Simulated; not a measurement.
Values are calculated unless marked as measured or tabulated.
The mean radii <r> (bohr) of the occupied orbitals of an atom or ion are listed with their occupations. Level of theory: scalar-relativistic Kohn-Sham, PBEsol, spin-polarised, spherical densities, point nucleus (a radial shooting solver on a logarithmic mesh with Libxc functionals).

| orbital | occ. | <r> |
|---|---|---|
| 1s up | 1 | 0.01503 |
| 1s down | 1 | 0.01503 |
| 2s up | 1 | 0.06323 |
| 2s down | 1 | 0.06323 |
| 2p up | 3 | 0.05800 |
| 2p down | 3 | 0.05800 |
| 3s up | 1 | 0.1631 |
| 3s down | 1 | 0.1631 |
| 3p up | 3 | 0.1660 |
| 3p down | 3 | 0.1660 |
| 3d up | 5 | 0.1505 |
| 3d down | 5 | 0.1505 |
| 4s up | 1 | 0.3562 |
| 4s down | 1 | 0.3562 |
| 4p up | 3 | 0.3812 |
| 4p down | 3 | 0.3811 |
| 4d up | 5 | 0.3977 |
| 4d down | 5 | 0.3974 |
| 4f up | 7 | 0.4040 |
| 4f down | 7 | 0.4029 |
| 5s up | 1 | 0.7510 |
| 5s down | 1 | 0.7476 |
| 5p up | 3 | 0.8332 |
| 5p down | 3 | 0.8302 |
| 5d up | 5 | 0.9550 |

Name the element and its charge. Open shells, if any, are filled with parallel spins first.

Answer. Z = 86, radon, charge +13: Rn13+ in [Xe] 4f14 5d5. The 1s radius gives Z: for a bare nucleus <r> = (2 gamma + 1)/(2Z) with gamma = sqrt(1 - (Z/c)^2), 0.01487 bohr for Z = 86, and screening makes it slightly larger (0.01503 here). The occupations add up to 73, and the charge is Z minus that.

Timing: the calculation behind this took 0.27 s of wall time on one thread (processor not recorded).
